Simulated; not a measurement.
Trend from Rf4+ to Hs4+: ionisation energy by Delta-SCF between NIST ground configurations, and size. Calculated with a radial shooting solver on a logarithmic mesh with Libxc functionals: Dirac Kohn-Sham, BLYP, spin-unpolarised, spherical densities, finite nucleus; open shells fill j = l - 1/2 first; Fermi nuclear charge, rms radius of each element as measured or else 0.836 A^(1/3) + 0.57 fm.

species  configuration  configuration of the ion  IE (eV)  NIST (eV)       kind   -e(HOMO) (eV)  outermost  <r> outermost (bohr)
Rf4+         [Rn] 5f14                 [Rn] 5f13   63.538         64     theory  54.185 (5f7/2)      6p3/2                  1.50
Db4+     [Rn] 5f14 6d1                 [Rn] 5f14   44.877         43     theory  39.026 (6d3/2)      6d3/2                  1.92
Sg4+     [Rn] 5f14 6d2             [Rn] 5f14 6d1   47.039       47.2  semi-emp.  41.050 (6d3/2)      6d3/2                  1.85
Bh4+     [Rn] 5f14 6d3             [Rn] 5f14 6d2   49.197       49.0  semi-emp.  43.062 (6d3/2)      6d3/2                  1.79
Hs4+     [Rn] 5f14 6d4             [Rn] 5f14 6d3   51.342       51.2  semi-emp.  45.058 (6d3/2)      6d3/2                  1.73

Reference values: NIST Atomic Spectra Database (exp. = measured, semi-emp. = semi-empirical, theory = theoretical value adopted there). Spin polarisation and multiplet splitting are left out, so open shells lie too high by an amount that depends on their filling.

Beside tabulated values, note that spin-unpolarised runs miss the spin-polarisation part of the exchange energy of open shells.

Time and hardware: 10 timed runs behind this took 0.19 to 0.21 s of wall time each (median 0.21 s), on one thread (processor not recorded).
